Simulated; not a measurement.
Computed with an electronic-structure code on PBE0-D4/def2-TZVP structures; ΔE is electronic, products minus reactants. CCSD(T)/CBS is the MP2 limit (def2-TZVPP, def2-QZVPP) plus CCSD(T) − MP2 in def2-TZVPP, frozen cores. Functionals use def2-TZVPP. B3LYP here is the variant with VWN-RPA as its local correlation; programs differ in this. For Ga outer-core shells are correlated without core-valence functions, which leaves a few kJ/mol of doubt a bond. Scalar relativity is left out up to krypton. Each species was taken in one conformer, which may not be the lowest.

Reaction (redistribution): `O[Si](O)(F)[SiH3]` + `C=C[O][GaH2]` → `C=C[SiH2][Si](O)(O)F` + `[OH][GaH2]`

Is it downhill or uphill in electronic energy at CCSD(T)/CBS, and by how much? (An estimate is asked.)

The program gave: Downhill: ΔE = -0.60 eV.

What do these levels give: PBE-D4, r2SCAN-D4, PBE0-D4, B2PLYP, r2SCAN, PBE0, B3LYP, SCS-MP2/def2-TZVPP, HF/def2-QZVPP, MP2/def2-QZVPP, MP2/CBS(def2), CCSD/CBS(def2)? (Estimate.)

Computed: PBE-D4 -0.49, r2SCAN-D4 -0.49, PBE0-D4 -0.51, B2PLYP -0.51, r2SCAN -0.47, PBE0 -0.48, B3LYP -0.44, SCS-MP2/def2-TZVPP -0.58, HF/def2-QZVPP -0.43, MP2/def2-QZVPP -0.64, MP2/CBS(def2) -0.66, CCSD/CBS(def2) -0.60 eV.

Largest T1 diagnostic among the species: 0.015.

The D4 term adds −0.05 eV with B3LYP and −0.03 eV with PBE0; it sums over pairs of atoms, weighted by their polarisabilities, and B3LYP, whose exchange is more repulsive, gets the larger term. In def2-TZVPP, CCSD(T) changes the Hartree–Fock value by −0.14 eV (the triples alone add −0.01 eV) and MP2 changes it by −0.19 eV.

Wall-clock times of runs on species here (5 to 14 atoms): PBE-D4/def2-TZVPP single point (4 runs), 2.3 to 6.5 s each on 2 to 4 threads, plus one NVIDIA H100 GPU for one of the runs; PBE0-D4/def2-TZVP vibrational analysis (3 runs), 75 s to 2.3 min each on 2 to 4 threads. They ran on AMD EPYC 7R13 or Arm Neoverse V2 (where recorded). Some hosts and some GPUs were shared with other jobs. The program was a development build.
